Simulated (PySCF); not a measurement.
**Computed structure and properties of [Lu(OCH3)2]+**

System: [Lu(OCH3)2]+ (singlet in the valence; each metal's 4f electrons, 14 of them, lie in its core potential, out of spins and levels); start: displaced along the imaginary mode (Cs). Method: PySCF 2.14.0, RKS TPSS, Lu lcecp-1-SVP with ECP60, O def2-SVP, C def2-SVP, H def2-SVP; non-relativistic Hamiltonian with scalar-relativistic core potentials where named; density fitting; no spin-orbit coupling.

Input of the relaxation:

```python
mol = gto.M(atom='''
Lu     0.01279    -0.05288     0.00000
O     -0.02246     0.09286     1.97165
C     -0.04921     0.20344     3.39500
H     -1.09380     0.23084     3.75254
H      0.46276    -0.66743     3.84757
H      0.46330     1.12999     3.71363
O     -0.02246     0.09286    -1.97165
C     -0.04921     0.20344    -3.39500
H     -1.09380     0.23084    -3.75254
H      0.46330     1.12999    -3.71363
H      0.46276    -0.66743    -3.84757''',
    basis={'Lu': 'lcecp-1-SVP', 'O': 'def2-SVP', 'C': 'def2-SVP', 'H': 'def2-SVP'},
    ecp={'Lu': 'lcecp-1-SVP'},
    charge=1, spin=0)
mf = dft.RKS(mol, xc='TPSS')
mf.grids.atom_grid = (50, 194)  # f atoms: unpruned, at least (60, 302)
mf = mf.density_fit()  # fitting sets: Lu AutoAux, O def2-universal-JKFIT, C def2-universal-JKFIT, H def2-universal-JKFIT
mf.conv_tol = 1e-08; mf.max_cycle = 55
mf.kernel(dm0)  # dm0: converged density of the start geometry
# quasi-Newton relaxation in Cartesian coordinates to a largest gradient under 0.00045 Eh/bohr, steps kept in the point group
```

Run from Python with OMP_NUM_THREADS=2; the lines above give its settings. Where DIIS fails, smearing, a level shift and second-order steps follow.
It took 10 min on 2 threads of AMD EPYC (Zen 3), with other jobs on the host, from the converged density of the start.

Course of the relaxation:

```json
{"step": "0", "energy above end (eV)": "0.4465", "largest force component within the symmetry (eV/Å)": "0.145"}
{"step": "1", "energy above end (eV)": "0.4407", "largest force component within the symmetry (eV/Å)": "0.181"}
{"step": "2", "energy above end (eV)": "0.4264", "largest force component within the symmetry (eV/Å)": "0.306"}
{"step": "3", "energy above end (eV)": "0.3590", "largest force component within the symmetry (eV/Å)": "0.580"}
{"step": "4", "energy above end (eV)": "0.2509", "largest force component within the symmetry (eV/Å)": "0.397"}
{"step": "5", "energy above end (eV)": "0.1971", "largest force component within the symmetry (eV/Å)": "0.338"}
{"step": "6", "energy above end (eV)": "0.1820", "largest force component within the symmetry (eV/Å)": "0.397"}
{"step": "7", "energy above end (eV)": "0.1495", "largest force component within the symmetry (eV/Å)": "0.276"}
{"step": "15", "energy above end (eV)": "0.0059", "largest force component within the symmetry (eV/Å)": "0.227"}
{"step": "16", "energy above end (eV)": "0.0023", "largest force component within the symmetry (eV/Å)": "0.068"}
{"step": "17", "energy above end (eV)": "0.0015", "largest force component within the symmetry (eV/Å)": "0.085"}
{"step": "18", "energy above end (eV)": "0.0004", "largest force component within the symmetry (eV/Å)": "0.020"}
{"step": "19", "energy above end (eV)": "0.0001", "largest force component within the symmetry (eV/Å)": "0.027"}
{"step": "20", "energy above end (eV)": "0.0000", "largest force component within the symmetry (eV/Å)": "0.015"}
```
(The steps between are left out.)

Relaxed geometry (Cs):

```xyz
11

Lu    0.3495   -1.6049    0.0000
O     0.1288   -0.5842    1.6199
C    -0.0907    0.3971    2.6296
H    -1.1720    0.5915    2.7288
H     0.3017    0.0263    3.5923
H     0.4244    1.3350    2.3619
O     0.1288   -0.5842   -1.6199
C    -0.0907    0.3971   -2.6296
H    -1.1720    0.5915   -2.7288
H     0.4244    1.3350   -2.3619
H     0.3017    0.0263   -3.5923
```

```tsv
contact	Å
Lu1–O2 (OCH3)	1.927
Lu1–O7 (OCH3)	1.927
```

On the finer grid (75, 302):

```yaml
HOMO: -10.80 eV
LUMO: -7.63 eV
Dipole_about_the_centre_of_mass: 2.49 D
Set_of_Mulliken_populations_of_Lu1_outside_the_core_potential: s 2.17, p 6.20, d 1.28, f 0.06
D3_BJ_dispersion_energy_not_in_the_energies: -0.218 eV
```

| atom | Mulliken (e) | Löwdin (e) | spin (e) |
| --- | --- | --- | --- |
| Lu1 | 1.28 | 0.98 | 0.00 |
| O2 | -0.49 | -0.21 | 0.00 |
| C3 | 0.17 | 0.11 | 0.00 |
| H4 | 0.06 | 0.04 | 0.00 |
| H5 | 0.06 | 0.04 | 0.00 |
| H6 | 0.06 | 0.04 | 0.00 |
| O7 | -0.49 | -0.21 | 0.00 |
| C8 | 0.17 | 0.11 | 0.00 |
| H9 | 0.06 | 0.04 | 0.00 |
| H10 | 0.06 | 0.04 | 0.00 |
| H11 | 0.06 | 0.04 | 0.00 |

The 4f levels lie in the core potential and are missing.

No frequency check is given for this geometry.

Taking off one OCH3 (charge -1, singlet; the rest: singlet) in vacuum, both parts rigid, costs 16.81 eV; the small basis without counterpoise inflates it. Most of it is the attraction of opposite charges; other ways to part are cheaper, and one spin state was tried for the rest.

One start shape was tried, so this needn't be the lowest isomer.

An lcecp potential fixes the number of 4f electrons, so in runs with it no electron can move into or out of that shell.
